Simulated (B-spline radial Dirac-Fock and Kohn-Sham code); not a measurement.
## X-ray lines that fill the 2p1/2 vacancy in Md

System: atomic mendelevium, configuration 1s2 2s2 2p6 3s2 3p6 3d10 4s2 4p6 4d10 4f14 5s2 5p6 5d10 5f13 6s2 6p6 7s2.

Model: a relativistic independent-particle model: LDA orbitals of the hole state, radiative multipoles to third order, Auger rates from the Coulomb interaction with a continuum orbital, Dirac-Fock energies. Program: a radial finite-basis atomic code.

```csv
line,multipole,energy (eV),width (meV),share (%),tabulated share (%)
L2-M1,E1,19991.6,145,2.15,2.20
L2-M3,E2,21875.5,8.77,0.130,–
L2-M4,E1,22546.5,5030,74.5,74.4
L2-N1,E1,25408.1,41.0,0.607,0.617
L2-N3,E2,26009.4,2.84,0.0420,–
L2-N4,E1,26328.2,1220,18.1,18.2
L2-N6,E2,–,9.66,0.143,–
L2-O1,E1,26962.7,11.5,0.171,–
L2-O4,E1,27277.4,272,4.03,3.99
L2-P1,E1,27371.7,2.31,0.0343,–
```

The listed lines hold 99.9 % of the radiative rate. A dash stands for an energy that rests on an unreliable hole state. The radiative width is 6.75 eV in the length form and 6.93 eV in the velocity form; the two differ because the transition energies are not eigenvalue differences of the potential that gave the orbitals. Tabulated shares: Scofield radiative rates as tabulated in xraylib 4.2.

Values without a named source are computed, but for edge energies of neutral atoms, which are taken from tables.
